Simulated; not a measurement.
Isolated molecules relaxed with PBE0-D4/def2-TZVP; ΔE leaves out vibrations. CCSD(T)/CBS adds triple-zeta CCSD(T) − MP2 to the extrapolated MP2 energy (def2 sets, frozen cores). DFT in def2-TZVPP. B3LYP here is the variant with VWN-RPA as its local correlation; programs differ in this. Each species was taken in one conformer, which may not be the lowest.

Reaction (ligand exchange at a B–C bond): `BC[SiH](N)Cl` + `CC(C)N` → `BNC(C)C` + `C[SiH](N)Cl`

Task: Is it downhill or uphill in electronic energy at CCSD(T)/CBS, and by how much? (An estimate is asked.)

Result: The calculation gave: Downhill: ΔE = -33.3 kcal/mol.

Task: What do these levels give: B3LYP-D4, ωB97M-V, B2PLYP, r2SCAN, B3LYP, HF/def2-TZVPP, MP2/def2-TZVPP, CCSD/def2-TZVPP, CCSD(T)/def2-TZVPP, HF/def2-QZVPP, MP2/def2-QZVPP, SCS-MP2/def2-QZVPP? (Estimate.)

Result: the program gave: B3LYP-D4 -34.6, ωB97M-V -33.5, B2PLYP -34.6, r2SCAN -33.8, B3LYP -35.1, HF/def2-TZVPP -33.0, MP2/def2-TZVPP -33.6, CCSD/def2-TZVPP -33.3, CCSD(T)/def2-TZVPP -33.6, HF/def2-QZVPP -33.0, MP2/def2-QZVPP -33.4, SCS-MP2/def2-QZVPP -33.5 kcal/mol.

Largest T1 diagnostic among the species: 0.011.

Wall-clock times of runs on species here: CCSD(T)/def2-TZVPP single point (4 runs), 6 s to 11 min each. They ran on 2 to 4 threads of AMD EPYC 7R13 or Arm Neoverse V2, plus one NVIDIA H100 GPU for one of the runs. Shared hosts and GPUs; development build.
